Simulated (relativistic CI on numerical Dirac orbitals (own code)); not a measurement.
# Electric-dipole lines of Ra¹⁴⁺

Method of calculation: Dirac-Coulomb-Breit CI, separate exchange-only KLI orbitals for each configuration, QED by a radiative potential, unscaled Slater integrals (own radial code, finite nucleus).

Configurations in the expansion (outside the closed core [Kr] 4d10 4f14): 5s²5p⁶5d⁶, 5s²5p⁶5d⁵5f, 5s²5p⁵5d⁷, 5s²5p⁶5d⁵6s, 5s²5p⁴5d⁸, 5s²5p⁶5d⁵6p, 5s²5p⁶5d⁴6s², 5s²5p⁶5d⁵5g, 5s5p⁶5d⁷, 5s²5p⁶5d⁴5f6s, 5s²5p⁶5d⁵6d, 5s²5p⁶5d⁵7s, 5p⁶5d⁸, 5s5p⁶5d⁵6s², 5s5p⁶5d⁶6s, 5p⁶5d⁷6s. Levels of other configurations are missing.

```
λ vac (nm)                 Lower                   Upper   A (s⁻¹)        gf  Branching (%)
    12.525     5s²5p⁶5d⁶ ⁵D4 [1]  5s²5p⁶5d⁵5f ³I°5 [179]  4.14e+09  1.07e-01           55.1
    12.553     5s²5p⁶5d⁶ ⁵D4 [1]  5s²5p⁶5d⁵5f ⁵F°5 [176]  5.03e+09  1.31e-01           86.5
    12.590     5s²5p⁶5d⁶ ³P2 [2]  5s²5p⁶5d⁵5f ⁵D°3 [190]  9.15e+09  1.52e-01           51.0
    12.664     5s²5p⁶5d⁶ ⁵D4 [1]  5s²5p⁶5d⁵6p ³G°4 [166]  5.32e+09  1.15e-01           46.2
    12.684     5s²5p⁶5d⁶ ³P2 [2]  5s²5p⁶5d⁵5f ⁵F°3 [180]  1.73e+10  2.92e-01           72.3
    12.717     5s²5p⁶5d⁶ ⁵D4 [1]  5s²5p⁶5d⁵5f ⁵I°5 [162]  8.37e+09  2.23e-01           78.2
    12.748     5s²5p⁶5d⁶ ³P2 [2]  5s²5p⁶5d⁵5f ⁵F°3 [171]  7.29e+09  1.24e-01           62.6
    12.753     5s²5p⁶5d⁶ ⁵D4 [1]  5s²5p⁶5d⁵5f ⁵I°4 [157]  3.28e+10  7.20e-01           88.7
    12.771     5s²5p⁶5d⁶ ⁵D4 [1]    5s²5p⁵5d⁷ ³H°5 [154]  2.60e+10  6.98e-01           86.8
    12.808     5s²5p⁶5d⁶ ⁵D4 [1]  5s²5p⁶5d⁵5f ⁵F°4 [152]  5.59e+09  1.24e-01           61.6
    12.843     5s²5p⁶5d⁶ ⁵D4 [1]  5s²5p⁶5d⁵6p ³G°5 [149]  1.52e+10  4.15e-01           80.5
    12.845     5s²5p⁶5d⁶ ⁵D4 [1]    5s²5p⁵5d⁷ ³G°4 [148]  7.03e+09  1.56e-01           69.5
    12.857     5s²5p⁶5d⁶ ³P2 [2]  5s²5p⁶5d⁵5f ⁵F°1 [163]  1.77e+10  1.32e-01           69.3
    12.935     5s²5p⁶5d⁶ ³P2 [2]  5s²5p⁶5d⁵6p ³F°2 [156]  2.41e+10  3.02e-01           70.5
    12.941     5s²5p⁶5d⁶ ⁵D4 [1]  5s²5p⁶5d⁵6p ³H°5 [141]  5.29e+09  1.46e-01           51.7
    12.998     5s²5p⁶5d⁶ ⁵D4 [1]  5s²5p⁶5d⁵6p ³F°3 [135]  1.45e+10  2.57e-01           60.3
    13.164     5s²5p⁶5d⁶ ⁵D4 [6]  5s²5p⁶5d⁵6p ⁵H°3 [195]  1.12e+10  2.03e-01           53.2
    13.174     5s²5p⁶5d⁶ ⁵D4 [1]  5s²5p⁶5d⁵5f ⁷F°4 [126]  4.12e+09  9.66e-02           91.7
    13.280     5s²5p⁶5d⁶ ⁵D4 [1]  5s²5p⁶5d⁵5f ⁷F°3 [121]  1.40e+10  2.59e-01           83.5
    13.355     5s²5p⁶5d⁶ ⁵D4 [1]  5s²5p⁶5d⁵5f ⁷F°5 [117]  4.30e+09  1.26e-01           93.2
    56.602  5s²5p⁶5d⁵6s ⁵G6 [41]  5s²5p⁶5d⁵6p ³G°5 [149]  1.88e+09  9.91e-01            9.9
    57.443  5s²5p⁶5d⁵6s ⁷S3 [35]     5s²5p⁵5d⁷ ³D°3 [90]  1.90e+09  6.57e-01           34.8
    57.529  5s²5p⁶5d⁵6s ⁷S3 [35]   5s²5p⁶5d⁵6p ⁷P°2 [89]  4.41e+09  1.09e+00           66.7
    57.964  5s²5p⁶5d⁵6s ⁷S3 [37]  5s²5p⁶5d⁵6p ³G°3 [118]  1.61e+09  5.69e-01           24.8
    58.118  5s²5p⁶5d⁵6s ⁵G4 [39]  5s²5p⁶5d⁵6p ³F°3 [135]  2.81e+09  9.97e-01           11.7
    58.305  5s²5p⁶5d⁵6s ⁵D3 [45]  5s²5p⁶5d⁵6p ³F°2 [156]  2.66e+09  6.77e-01            7.8
    58.408  5s²5p⁶5d⁵6s ⁵G4 [39]  5s²5p⁶5d⁵6p ⁵H°4 [133]  2.12e+09  9.78e-01           30.7
    58.546  5s²5p⁶5d⁵6s ⁵G6 [41]  5s²5p⁶5d⁵6p ³H°5 [141]  1.74e+09  9.82e-01           17.0
    58.788  5s²5p⁶5d⁵6s ⁵G6 [41]  5s²5p⁶5d⁵6p ³H°6 [140]  2.10e+09  1.41e+00           43.3
    59.509  5s²5p⁶5d⁵6s ⁵G5 [43]  5s²5p⁶5d⁵6p ³H°5 [141]  1.46e+09  8.55e-01           14.3
```

Terms are leading LS components. Brackets give the number of a level in order of energy, since labels repeat. The list gives strong lines, with weight on those to low levels, without lines whose two gauges differ by over a factor of 2.5, among the lowest 200 of 2842 levels, so that lines to higher ones, which can be the strongest, are missing. Levels whose partners in the same complex of configurations lie outside the list can be far off, and so can their lines. Rates are taken at the computed energies, electric ones in the length gauge.

At this charge energies of transitions that change n are usually good to better than 1 %, and those within a shell (Δn = 0) to a few per cent. Terms inside the open d or f shell come out 10 to 20 % too wide with unscaled integrals. Levels and lines within the n = 5 or 6 shells can be off by up to 10 % or somewhat more, and those that change n by about 2 %, since core polarisation is missing.

LS names give the leading component of a level, which can be under half, so a name can repeat, a term be missing and a line seem to break the LS rules.

The run behind this took 2.3 s of wall time on one thread (processor not recorded).
